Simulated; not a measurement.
Problem. All-electron atom: Ra I in [Rn] 7s2. Calculated with a radial shooting solver on a logarithmic mesh with Libxc functionals: scalar-relativistic Kohn-Sham, r2SCAN, spin-polarised, spherical densities, finite nucleus; meta-GGA in the generalised Kohn-Sham scheme; Fermi nuclear charge, rms radius 5.7211 fm. Some entries of the table are withheld. Estimate them.

| orbital | occ. | eigenvalue (hartree) | <r> (bohr) |
|---|---|---|---|
| 1s | 2 | -3830.825 | 0.01457 |
| 2s | 2 | -705.3124 | (1) |
| 2p | 6 | -594.4462 | 0.05640 |
| 3s | 2 | -175.4709 | 0.1577 |
| 3p | 6 | -144.2027 | 0.1610 |
| 3d | 10 | (2) | 0.1463 |
| 4s | 2 | -43.35592 | 0.3438 |
| 4p | 6 | -33.08499 | 0.3683 |
| 4d | 10 | -22.03976 | (3) |
| 4f | 14 | -10.12293 | 0.3878 |
| 5s | 2 | -9.05793 | 0.7337 |
| 5p | 6 | -5.99608 | (4) |
| 5d | 10 | -2.60257 | 0.9960 |
| 6s | 2 | -1.32292 | 1.685 |
| 6p | 6 | (5) | 2.095 |
| 7s | 2 | -0.12220 | (6) |

Solution. 
(1) 2s <r> (bohr): 0.06119
(2) 3d eigenvalue (hartree): -115.0790
(3) 4d <r> (bohr): 0.3841
(4) 5p <r> (bohr): 0.8264
(5) 6p eigenvalue (hartree): -0.63408
(6) 7s <r> (bohr): 4.815

Run time: the run behind this took 0.25 s of wall time on one thread (processor not recorded).
